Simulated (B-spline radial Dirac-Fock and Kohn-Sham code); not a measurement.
## Electron momentum distribution of Bk¹⁹⁺: Compton profiles

System: the Bk¹⁹⁺ ion, 1s2 2s2 2p6 3s2 3p6 3d10 4s2 4p6 4d10 4f14 5s2 5p6 5d10.

Method: the impulse approximation on configuration-average Dirac-Fock orbitals. Computed with an atomic code on a B-spline grid. pz is in atomic units of momentum; subshell profiles are per electron, for a selection of subshells; open shells are spread over both j values by their weights.

```csv
pz,J total,J 2p3/2,J 4f5/2,J 5d5/2
0,4.913,0.0143,0.0424,0.120
0.3,4.903,0.0143,0.0424,0.120
0.4,4.895,0.0143,0.0424,0.120
0.5,4.885,0.0143,0.0424,0.120
0.6,4.872,0.0143,0.0424,0.120
0.8,4.839,0.0143,0.0424,0.120
1,4.795,0.0143,0.0424,0.119
1.2,4.740,0.0143,0.0424,0.119
1.4,4.671,0.0143,0.0424,0.118
1.6,4.588,0.0143,0.0424,0.117
1.8,4.492,0.0143,0.0424,0.116
2,4.380,0.0143,0.0424,0.113
2.5,4.047,0.0143,0.0424,0.102
3,3.662,0.0143,0.0424,0.0862
4,2.918,0.0143,0.0421,0.0479
5,2.392,0.0143,0.0413,0.0205
7,1.806,0.0143,0.0368,0.00673
10,1.165,0.0141,0.0249,0.00516
15,0.5800,0.0132,0.00888,0.000847
20,0.3356,0.0117,0.00268,0.000491
30,0.1378,0.00778,0.000251,0.000273
40,0.06709,0.00439,3.01e-05,8.13e-05
60,0.02227,0.00118,< 1e-6,6.82e-06
100,0.005447,0.000102,< 1e-6,< 1e-6
```

J(0) = 4.913. The 5d5/2 subshell gives the largest part, 15 %.

Mean momentum ⟨p⟩ by subshell (a.u.): 1s1/2 124, 2s1/2 43.9, 2p1/2 56.7, 2p3/2 44.0, 3s1/2 21.5, 3p1/2 25.6, 3p3/2 21.8, 3d3/2 26.2, 3d5/2 25.1, 4s1/2 11.6, 4p1/2 13.1, 4p3/2 11.5, 4d3/2 13.0, 4d5/2 12.6, 4f5/2 13.8, 4f7/2 13.6, 5s1/2 6.07, 5p1/2 6.59, 5p3/2 5.96, 5d3/2 6.30, 5d5/2 6.12.
